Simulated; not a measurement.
Task: The francium ion Fr26+, 61 electrons, occupied as [Kr] 4d10 4f14 5s1. Method: Dirac Kohn-Sham, PBE, spin-unpolarised, spherical densities, point nucleus; computed with a radial shooting solver on a logarithmic mesh with Libxc functionals. Some entries of the table are withheld. Estimate them.

| orbital | occ. | eigenvalue (Ry) | <1/r> (bohr^-1) |
|---|---|---|---|
| 1s1/2 | 2 | -7491.367 | 111.6 |
| 2s1/2 | 2 | -1410.856 | 27.90 |
| 2p1/2 | 2 | (1) | 27.81 |
| 2p3/2 | 4 | (2) | 21.37 |
| 3s1/2 | 2 | -385.2257 | 10.21 |
| 3p1/2 | 2 | -362.1239 | (3) |
| 3p3/2 | 4 | -313.4063 | (4) |
| 3d3/2 | 4 | -276.2671 | (5) |
| 3d5/2 | 6 | -266.0952 | (6) |
| 4s1/2 | 2 | -129.5924 | 4.387 |
| 4p1/2 | 2 | -119.3402 | (7) |
| 4p3/2 | 4 | -106.7815 | (8) |
| 4d3/2 | 4 | (9) | 3.528 |
| 4d5/2 | 6 | (10) | 3.405 |
| 4f5/2 | 6 | -66.23148 | 3.145 |
| 4f7/2 | 8 | -65.62329 | 3.100 |
| 5s1/2 | 1 | (11) | 2.115 |
| 5p1/2 | 0 | -55.75012 | 2.037 |
| 5p3/2 | 0 | -51.98322 | 1.846 |
| 6s1/2 | 0 | -35.20170 | 1.269 |

Result: 
(1) 2p1/2 eigenvalue (Ry): -1359.764
(2) 2p3/2 eigenvalue (Ry): -1145.668
(3) 3p1/2 <1/r> (bohr^-1): 10.11
(4) 3p3/2 <1/r> (bohr^-1): 8.413
(5) 3d3/2 <1/r> (bohr^-1): 8.317
(6) 3d5/2 <1/r> (bohr^-1): 7.957
(7) 4p1/2 <1/r> (bohr^-1): 4.279
(8) 4p3/2 <1/r> (bohr^-1): 3.702
(9) 4d3/2 eigenvalue (Ry): -90.25304
(10) 4d5/2 eigenvalue (Ry): -87.87513
(11) 5s1/2 eigenvalue (Ry): -59.97531

Run time: the run behind this took 0.13 s (wall time) on one thread (processor not recorded).
